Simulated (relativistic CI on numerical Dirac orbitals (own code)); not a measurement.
## Energy levels of Pb12+

Computed by Dirac-Coulomb-Breit CI, orbitals from a KLI potential per configuration, model QED (radiative potential, 1s self-energy scaled to tabulated hydrogen-like ionisation energies), unscaled Slater integrals (own radial code, finite nucleus).

Configurations in the expansion (outside the closed core [Kr] 4d10): 4f¹⁴5s²5p⁶5d², 4f¹⁴5s²5p⁶5d5f, 4f¹⁴5s²5p⁶5d6s, 4f¹⁴5s²5p⁵5d³, 4f¹⁴5s²5p⁶5f², 4f¹⁴5s²5p⁶6s², 4f¹⁴5s²5p⁶5d6p, 4f¹⁴5s²5p⁶5d5g, 4f¹⁴5s5p⁶5d³, 4f¹⁴5s²5p⁶6s6p, 4f¹⁴5s²5p⁶5f6s, 4f¹⁴5s²5p⁵5d²5f, 4f¹⁴5s²5p⁶5d6d, 4f¹⁴5s²5p⁶6p², 4f¹⁴5s²5p⁶5f6p, 4f¹⁴5s²5p⁶5g², 4f¹⁴5s²5p⁶5d7s, 4f¹⁴5s²5p⁵5d²5g, 4f¹⁴5s²5p⁵5d²6s, 4f¹⁴5s²5p⁶5d7p, 4f¹⁴5s5p⁶5d²5f, 4f¹⁴5s²5p⁶5g6s, 4f¹⁴5s²5p⁶5d6f, 4f¹³5s²5p⁶5d³, 4f¹⁴5s²5p⁶5d7d, 4f¹⁴5s²5p⁶5g6p, 4f¹⁴5s²5p⁵5d²6p, 4f¹⁴5s²5p⁶5f5g, 4f¹⁴5s²5p⁶5d8s, 4f¹⁴5p⁶5d⁴, 4f¹⁴5p⁵5d⁵. Double excitations out of closed p, d and f shells are left out; levels of such configurations are missing from the list, as are those of other unlisted configurations, and high levels can miss mixing partners. Some configurations lack a partner that the ground configuration has and come out too high, among them 4f¹⁴5s²5p⁵5d²5f, 4f¹⁴5s²5p⁵5d²5g, 4f¹⁴5s²5p⁵5d²6s, 4f¹⁴5s5p⁶5d²5f, 4f¹⁴5s²5p⁵5d²6p.

The lowest level is 4f¹⁴5s²5p⁶5d² ³F2, with 82 % of that term; Hund's rules for 4f¹⁴5s²5p⁶5d² give ³F with J = 2, in agreement.

```tsv
No.	Configuration	Term	J	E (cm⁻¹)	%	Next component (%)	Lifetime (s)	jj configuration (%)
1	4f¹⁴5s²5p⁶5d²	³F	2	0	82	16 ¹D		5d3/2^2 (96)
2	4f¹⁴5s²5p⁶5d²	³P	0	26215	85	14 ¹S	8.52e-01	5d3/2^2 (91)
3	4f¹⁴5s²5p⁶5d²	³F	3	27103	99	1 4f¹⁴5s²5p⁵5d²5f ³F	2.37e-03	5d3/2 5d5/2 (99)
4	4f¹⁴5s²5p⁶5d²	³P	2	41089	47	39 ¹D	3.56e-03	5d3/2 5d5/2 (95)
5	4f¹⁴5s²5p⁶5d²	³F	4	42211	61	38 ¹G	2.32e-02	5d3/2 5d5/2 (81)
6	4f¹⁴5s²5p⁶5d²	³P	1	44979	99	1 4f¹⁴5s²5p⁵5d²5f ³P	7.34e-03	5d3/2 5d5/2 (99)
7	4f¹⁴5s²5p⁶5d²	¹G	4	67761	61	38 ³F	1.52e-03	5d5/2^2 (81)
8	4f¹⁴5s²5p⁶5d²	³P	2	74558	50	45 ¹D	1.28e-03	5d5/2^2 (98)
9	4f¹⁴5s²5p⁶5d²	¹S	0	112918	85	14 ³P	3.87e-04	5d5/2^2 (91)
10	4f¹⁴5s²5p⁶5d6s	³D	1	416341	99	1 4f¹⁴5s²5p⁵5d²6p ³D	7.54e-07	5d3/2 6s (99)
11	4f¹⁴5s²5p⁶5d6s	³D	2	419412	72	27 ¹D	6.76e-07	5d3/2 6s (97)
12	4f¹⁴5s²5p⁶5d6s	³D	3	448085	99	1 4f¹⁴5s²5p⁵5d²6p ³D	7.07e-07	5d5/2 6s (99)
13	4f¹⁴5s²5p⁶5d6s	¹D	2	454694	72	27 ³D	5.88e-07	5d5/2 6s (97)
14	4f¹⁴5s²5p⁵5d³	⁵F°	2	524453	33	23 ⁵D°	2.48e-09	5p3/2^3 5d3/2^3 (78)
15	4f¹⁴5s²5p⁵5d³	⁵D°	1	527404	47	25 ⁵F°	1.42e-09	5p3/2^3 5d3/2^3 (73)
16	4f¹⁴5s²5p⁵5d³	⁵D°	0	533778	86	14 ³P°	3.06e-09	5p3/2^3 5d3/2^3 (63)
17	4f¹⁴5s²5p⁵5d³	⁵F°	3	536156	47	21 ⁵D°	2.42e-09	5p3/2^3 5d3/2^2 5d5/2 (70)
18	4f¹⁴5s²5p⁵5d³	⁵S°	2	546064	49	18 ⁵P°	3.91e-08	5p3/2^3 5d3/2^2 5d5/2 (79)
19	4f¹⁴5s²5p⁵5d³	⁵F°	4	546824	45	26 ⁵G°	6.10e-09	5p3/2^3 5d3/2^2 5d5/2 (71)
20	4f¹⁴5s²5p⁵5d³	⁵D°	3	548560	26	21 ³D°	2.85e-09	5p3/2^3 5d3/2^3 (63)
21	4f¹⁴5s²5p⁶5d6p	³F°	2	553892	59	20 ¹D°	3.19e-11	5d3/2 6p1/2 (83)
22	4f¹⁴5s²5p⁵5d³	³F°	2	555807	34	27 ⁵D°	2.52e-10	5p3/2^3 5d3/2^2 5d5/2 (73)
23	4f¹⁴5s²5p⁵5d³	⁵G°	5	557880	41	30 ⁵F°	4.57e-09	5p3/2^3 5d3/2^2 5d5/2 (65)
24	4f¹⁴5s²5p⁵5d³	³D°	1	558923	29	27 ⁵D°	3.99e-11	5p3/2^3 5d3/2^2 5d5/2 (61)
25	4f¹⁴5s²5p⁶5d6p	³D°	1	560270	45	17 ¹P°	2.18e-11	5d3/2 6p1/2 (70)
26	4f¹⁴5s²5p⁵5d³	⁵D°	4	561507	38	29 ³F°	2.12e-09	5p3/2^3 5d3/2^2 5d5/2 (75)
27	4f¹⁴5s²5p⁵5d³	³G°	3	562477	45	30 ³F°	1.59e-09	5p3/2^3 5d3/2^2 5d5/2 (84)
28	4f¹⁴5s²5p⁵5d³	⁵G°	6	566328	44	40 ³H°	3.90e-02	5p3/2^3 5d3/2^2 5d5/2 (76)
29	4f¹⁴5s²5p⁵5d³	³G°	4	572307	35	15 ⁵D°	7.73e-09	5p3/2^3 5d3/2^2 5d5/2 (67)
30	4f¹⁴5s²5p⁵5d³	³P°	0	573183	59	29 ¹S°	2.49e-08	5p3/2^3 5d3/2^2 5d5/2 (60)
31	4f¹⁴5s²5p⁵5d³	³D°	3	576793	22	20 ³G°	3.35e-09	5p3/2^3 5d3/2^2 5d5/2 (69)
32	4f¹⁴5s²5p⁵5d³	³P°	2	577772	22	19 ³D°	1.79e-09	5p3/2^3 5d3/2 5d5/2^2 (53)
33	4f¹⁴5s²5p⁵5d³	³P°	1	578692	35	32 ³S°	6.16e-10	5p3/2^3 5d3/2^2 5d5/2 (76)
34	4f¹⁴5s²5p⁵5d³	³D°	2	582636	39	16 ⁵D°	1.25e-09	5p3/2^3 5d3/2^2 5d5/2 (51)
35	4f¹⁴5s²5p⁵5d³	³G°	4	583623	36	24 ¹G°	6.54e-09	5p3/2^3 5d3/2 5d5/2^2 (48)
36	4f¹⁴5s²5p⁵5d³	³G°	3	585127	45	27 4f¹⁴5s²5p⁶5d5f ³G°	2.06e-10	5p3/2^3 5d3/2^2 5d5/2 (49)
37	4f¹⁴5s²5p⁵5d³	³H°	5	586250	33	29 ³G°	9.50e-09	5p3/2^3 5d3/2 5d5/2^2 (60)
38	4f¹⁴5s²5p⁵5d³	³G°	5	588354	39	23 ⁵F°	3.74e-09	5p3/2^3 5d3/2^2 5d5/2 (57)
39	4f¹⁴5s²5p⁶5d6p	³D°	2	588476	44	34 ³P°	1.64e-11	5d5/2 6p1/2 (94)
40	4f¹⁴5s²5p⁵5d³	⁵D°	4	588681	38	27 ³G°	4.21e-09	5p3/2^3 5d3/2 5d5/2^2 (47)
41	4f¹⁴5s²5p⁶5d6p	³F°	3	590395	43	23 ³D°	2.04e-11	5d5/2 6p1/2 (85)
42	4f¹⁴5s²5p⁵5d³	⁵G°	6	591616	43	32 ³I°	2.44e-03	5p3/2^3 5d3/2 5d5/2^2 (63)
43	4f¹⁴5s²5p⁵5d³	³D°	2	591647	30	21 ³F°	4.01e-10	5p3/2^3 5d3/2 5d5/2^2 (70)
44	4f¹⁴5s²5p⁵5d³	⁵D°	3	594090	20	17 ³G°	4.79e-10	5p3/2^3 5d3/2 5d5/2^2 (71)
45	4f¹⁴5s²5p⁵5d³	³G°	4	597431	36	26 4f¹⁴5s²5p⁶5d5f ³G°	4.16e-09	5p3/2^3 5d3/2 5d5/2^2 (60)
```

Energies count from the lowest computed level; ° marks odd parity; lifetimes are radiative, by E1, M1, E2, M2, E3 decay to levels of this space only. Filled j subshells are mostly left out of the jj labels.

The mean weight of the leading LS term, summed over parents, in these 45 levels is 51 %, and that of the leading jj configuration (from the same eigenvectors) 75 %, so jj coupling describes them better and the LS labels are nominal.

At this charge transitions that keep the count of f electrons are usually good to a few per cent. Terms inside the open d or f shell come out 10 to 20 % too wide with unscaled integrals. Levels and lines within the n = 5 or 6 shells can be off by up to 10 % or somewhat more, and those that change n by about 2 %, since core polarisation is missing. Levels that differ in their count of f electrons can be misplaced by several ten thousand cm⁻¹, since the correlation energy of f electrons is missing or only estimated; rates across such gaps can be off by orders of magnitude.

LS names give the leading component of a level, which can be under half, so a name can repeat, a term be missing and a line seem to break the LS rules.

Cost: the run behind this took 5.3 s of wall time on one thread of Arm Neoverse V1. The host was shared, so the time is rough.
